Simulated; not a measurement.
Program: an electronic-structure code.

input.yaml

```yaml
crystal:
  lattice:
    - [8.591347, 0.0, 0.0]
    - [4.295674, 7.440325, 0.0]
    - [0.0, 0.0, 15.676537]
  atoms:
    - { symbol: Al, position: [0.1111111, 0.1111111, 0.0637896] }
    - { symbol: Al, position: [0.4444444, 0.1111111, 0.0637896] }
    - { symbol: Al, position: [0.7777778, 0.1111111, 0.0637896] }
    - { symbol: Al, position: [0.1111111, 0.4444444, 0.0637896] }
    - { symbol: Al, position: [0.4444444, 0.4444444, 0.0637896] }
    - { symbol: Al, position: [0.7777778, 0.4444444, 0.0637896] }
    - { symbol: Al, position: [0.1111111, 0.7777778, 0.0637896] }
    - { symbol: Al, position: [0.4444444, 0.7777778, 0.0637896] }
    - { symbol: Al, position: [0.7777778, 0.7777778, 0.0637896] }
    - { symbol: Al, position: [-0.11120483, 0.22423413, 0.21515239] }
    - { symbol: Al, position: [0.21925172, 0.2281635, 0.21438305] }
    - { symbol: Al, position: [0.55364488, 0.2242368, 0.21513497] }
    - { symbol: Al, position: [-0.11243123, 0.56034097, 0.21698966] }
    - { symbol: Al, position: [0.21875135, 0.56034375, 0.21700315] }
    - { symbol: Al, position: [0.55671006, 0.55324196, 0.21309127] }
    - { symbol: Al, position: [-0.11242614, 0.89153641, 0.21426604] }
    - { symbol: Al, position: [0.22375285, 0.8898835, 0.21311686] }
    - { symbol: Al, position: [0.55302925, 0.88987654, 0.2131077] }
    - { symbol: Al, position: [0.02255463, 0.00205286, 0.35963005] }
    - { symbol: Al, position: [0.33340074, -0.00010715, 0.36532357] }
    - { symbol: Al, position: [0.64207494, 0.00206889, 0.35958491] }
    - { symbol: Al, position: [0.00083524, 0.34183275, 0.36738209] }
    - { symbol: Al, position: [0.3240356, 0.34181408, 0.36737819] }
    - { symbol: Al, position: [0.67761114, 0.31146243, 0.37568756] }
    - { symbol: Al, position: [-0.00870915, 0.68412882, 0.37286299] }
    - { symbol: Al, position: [0.34540026, 0.65567753, 0.36750491] }
    - { symbol: Al, position: [0.66561849, 0.65570974, 0.36750615] }
    - { symbol: Al, position: [0.84499758, -0.02345987, 0.48934253] }
basis:
  ecutwfc: 420.0
kpoints:
  mp_grid: { grid: [2, 2, 1] }
hamiltonian:
  xc: pbesol
  pseudopotentials: { kind: paw, paw: { folder: soft_1 } }
scf:
  occupations: { method: gaussian, width: 0.05 }
  lower_state_search: "off"
  max_iter: 94
neb:
  images: 3
  f_tol: 0.05
  initial_path: idpp
  max_iterations: 8
  constraints: [{ sites: [0, 1, 2, 3, 4, 5, 6, 7, 8] }]
  final_atoms:
    - { symbol: Al, position: [0.84499757, 0.30987347, 0.48934253] }
    - { symbol: Al, position: [0.67761113, 0.64479577, 0.37568756] }
    - { symbol: Al, position: [0.32403559, 0.67514742, 0.36737819] }
    - { symbol: Al, position: [0.00083523, 0.67516609, 0.36738209] }
    - { symbol: Al, position: [0.64207493, 0.33540223, 0.35958491] }
    - { symbol: Al, position: [0.33340073, 0.33322619, 0.36532357] }
    - { symbol: Al, position: [0.02255462, 0.3353862, 0.35963005] }
    - { symbol: Al, position: [0.66561848, -0.01095692, 0.36750615] }
    - { symbol: Al, position: [0.34540025, -0.01098913, 0.36750491] }
    - { symbol: Al, position: [-0.00870916, 0.01746216, 0.37286299] }
    - { symbol: Al, position: [0.55671005, 0.8865753, 0.21309127] }
    - { symbol: Al, position: [0.21875134, 0.89367709, 0.21700315] }
    - { symbol: Al, position: [-0.11243124, 0.89367431, 0.21698966] }
    - { symbol: Al, position: [0.55364487, 0.55757014, 0.21513497] }
    - { symbol: Al, position: [0.21925171, 0.56149684, 0.21438305] }
    - { symbol: Al, position: [-0.11120484, 0.55756747, 0.21515239] }
    - { symbol: Al, position: [0.55302924, 0.22320988, 0.2131077] }
    - { symbol: Al, position: [0.22375284, 0.22321684, 0.21311686] }
    - { symbol: Al, position: [-0.11242615, 0.22486975, 0.21426604] }
    - { symbol: Al, position: [0.7777778, 0.7777778, 0.0637896] }
    - { symbol: Al, position: [0.4444444, 0.7777778, 0.0637896] }
    - { symbol: Al, position: [0.1111111, 0.7777778, 0.0637896] }
    - { symbol: Al, position: [0.7777778, 0.4444444, 0.0637896] }
    - { symbol: Al, position: [0.4444444, 0.4444444, 0.0637896] }
    - { symbol: Al, position: [0.1111111, 0.4444444, 0.0637896] }
    - { symbol: Al, position: [0.7777778, 0.1111111, 0.0637896] }
    - { symbol: Al, position: [0.4444444, 0.1111111, 0.0637896] }
    - { symbol: Al, position: [0.1111111, 0.1111111, 0.0637896] }
  order_check: true
```

Launched with:

```bash
$ dft run input.yaml --threads 2 --pin off --max-ram 5120MiB --backend cpu --events-out ev --progress --plain --runs-dir out
```

Task: Does this input run?

Result: The program refused the input.

```
Error: 27 input errors — fix all and re-run
  1. invalid value for `neb.final_atoms`: atom 0 component x is constrained but differs between the endpoints (Δ = 7.159e0 Å) — what is held must be identical in both
  2. invalid value for `neb.final_atoms`: atom 0 component y is constrained but differs between the endpoints (Δ = 1.479e0 Å) — what is held must be identical in both
  3. invalid value for `neb.final_atoms`: atom 0 component z is constrained but differs between the endpoints (Δ = 6.671e0 Å) — what is held must be identical in both
  4. invalid value for `neb.final_atoms`: atom 1 component x is constrained but differs between the endpoints (Δ = 4.296e0 Å) — what is held must be identical in both
  5. invalid value for `neb.final_atoms`: atom 1 component y is constrained but differs between the endpoints (Δ = 3.971e0 Å) — what is held must be identical in both
  6. invalid value for `neb.final_atoms`: atom 1 component z is constrained but differs between the endpoints (Δ = 4.889e0 Å) — what is held must be identical in both
  7. invalid value for `neb.final_atoms`: atom 2 component x is constrained but differs between the endpoints (Δ = -1.475e0 Å) — what is held must be identical in both
[...]
 25. invalid value for `neb.final_atoms`: atom 8 component x is constrained but differs between the endpoints (Δ = -7.103e0 Å) — what is held must be identical in both
 26. invalid value for `neb.final_atoms`: atom 8 component y is constrained but differs between the endpoints (Δ = -5.869e0 Å) — what is held must be identical in both
 27. invalid value for `neb.final_atoms`: atom 8 component z is constrained but differs between the endpoints (Δ = 4.761e0 Å) — what is held must be identical in both
```

The PBEsol path search behind this (28 atoms in its input) lasted 0.06 s of wall time on 2 threads of Intel Xeon at 2.5 GHz (Skylake/Cascade Lake). The host was shared, and the program was a development build.
